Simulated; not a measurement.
`C[Si](O)(Br)O[SiH3]` + `O[SiH](F)O[SiH2]Cl` → `CO[SiH](F)O[SiH2]Cl` + `O[SiH](Br)O[SiH3]`  (substitution at a C–Si bond)

Program: an electronic-structure code. Geometries: PBE0-D4/def2-TZVP. ΔE: electronic, gas phase. CCSD(T)/CBS is the MP2 limit (def2-TZVPP, def2-QZVPP) plus CCSD(T) − MP2 in def2-TZVPP, frozen cores. DFT in def2-TZVPP. B3LYP here is the variant with VWN-RPA as its local correlation; programs differ in this. For Br outer-core shells are correlated without core-valence functions, which leaves a few kJ/mol of doubt a bond. Scalar relativity is left out up to krypton. Each species was taken in one conformer, which may not be the lowest.

`C[Si](O)(Br)O[SiH3]`:

Cartesian coordinates in Å:
```
C -1.827 0.860 -0.680
Si -0.068 0.330 -0.741
O 0.782 1.487 -1.510
Br 0.139 -1.592 -1.872
O 0.522 0.051 0.744
Si 1.182 -1.092 1.722
H -2.439 0.103 -0.186
H -2.215 1.020 -1.687
H -1.911 1.795 -0.120
H 1.693 1.307 -1.746
H 1.401 -0.465 3.047
H 2.480 -1.555 1.168
H 0.261 -2.248 1.859
```

`O[SiH](F)O[SiH2]Cl`:

Cartesian coordinates in Å:
```
O 1.970 -0.688 0.419
Si 1.024 0.533 0.902
F 1.443 1.886 0.180
O -0.543 0.277 0.538
Si -1.587 -0.216 -0.601
Cl -0.555 -1.230 -2.071
H 1.859 -1.047 -0.464
H 1.183 0.700 2.348
H -2.238 0.943 -1.243
H -2.556 -1.156 -0.007
```

`CO[SiH](F)O[SiH2]Cl`:

Z-matrix (Å, degrees):
```
C
O 1 1.413
H 1 1.093 2 110.9
H 1 1.090 2 107.9 3 119.1
H 1 1.095 2 111.5 3 -121.8
Si 2 1.614 1 126.4 3 68.9
O 6 1.623 2 112.5 1 -59.3
F 6 1.583 2 105.8 1 -177.9
H 6 1.471 2 113.0 1 62.8
Si 7 1.624 6 149.8 2 -56.3
Cl 10 2.052 7 109.9 6 63.7
H 10 1.476 7 108.3 6 -178.9
H 10 1.477 7 110.7 6 -54.9
```

`O[SiH](Br)O[SiH3]`:

Cartesian coordinates in Å:
```
O 0.357 0.500 -2.400
Si -0.646 0.334 -1.135
Br -1.480 -1.732 -1.097
O 0.094 0.584 0.280
Si 0.499 -0.069 1.734
H 1.032 -0.164 -2.554
H -1.734 1.299 -1.327
H 1.437 -1.202 1.535
H -0.717 -0.546 2.437
H 1.159 0.995 2.526
```

```
             level  ΔE (kcal/mol)  difference from CCSD(T)/CBS
            PBE-D4           27.7                         -0.5
         r2SCAN-D4           28.5                          0.3
           PBE0-D4           28.1                         -0.1
          B3LYP-D4           26.4                         -1.8
           ωB97X-V           26.7                         -1.5
           ωB97M-V           28.3                          0.1
            B2PLYP           26.7                         -1.5
               PBE           27.1                         -1.1
            r2SCAN           28.4                          0.2
              PBE0           27.7                         -0.5
             B3LYP           25.4                         -2.8
     HF/def2-TZVPP           23.5                         -4.7
    MP2/def2-TZVPP           29.2                          1.0
SCS-MP2/def2-TZVPP           26.9                         -1.3
   CCSD/def2-TZVPP           27.1                         -1.1
CCSD(T)/def2-TZVPP           27.5                         -0.7
     HF/def2-QZVPP           23.2                         -5.0
    MP2/def2-QZVPP           29.5                          1.3
SCS-MP2/def2-QZVPP           27.3                         -0.9
      HF/CBS(def2)           23.2                         -5.0
     MP2/CBS(def2)           29.9                          1.7
    CCSD/CBS(def2)           27.8                         -0.4
       CCSD(T)/CBS           28.2                            0
```

Largest T1 diagnostic among the species: 0.011.

The D4 term adds +0.9 kcal/mol with B3LYP and +0.4 kcal/mol with PBE0; it sums over pairs of atoms, weighted by their polarisabilities, and B3LYP, whose exchange is more repulsive, gets the larger term. In def2-TZVPP, CCSD(T) changes the Hartree–Fock value by +4.0 kcal/mol (the triples alone add +0.4 kcal/mol) and MP2 changes it by +5.8 kcal/mol.

CCSD(T)/CBS has its own doubt, a few kJ/mol and more with outer-core shells, so smaller differences from it don't rank the levels.

Wall times of runs on species here (10 to 13 atoms): PBE-D4/def2-TZVPP single point (4 runs), 1.1 to 17 s each on 2 to 4 threads, plus one NVIDIA H100 GPU for 2 of the runs; r2SCAN-D4/def2-TZVPP single point (4 runs), 1.8 to 18 s each on 2 to 4 threads, plus one NVIDIA H100 GPU for 2 of the runs; wB97X-V/def2-TZVPP single point (4 runs), 3.3 to 19 s each on 2 to 4 threads, plus one NVIDIA H100 GPU for 2 of the runs; wB97M-V/def2-TZVPP single point (4 runs), 4.6 to 26 s each on 2 to 4 threads, plus one NVIDIA H100 GPU for 2 of the runs; CCSD(T)/def2-TZVPP single point (4 runs), 14 s to 3.7 min each on 2 to 4 threads, plus one NVIDIA H100 GPU for 2 of the runs; PBE0-D4/def2-TZVP vibrational analysis (2 runs), 67 s to 3 min each on 4 threads. They ran on various AMD EPYC processors (where recorded). Some hosts and some GPUs were shared, so the times are rough. The program was a development build.
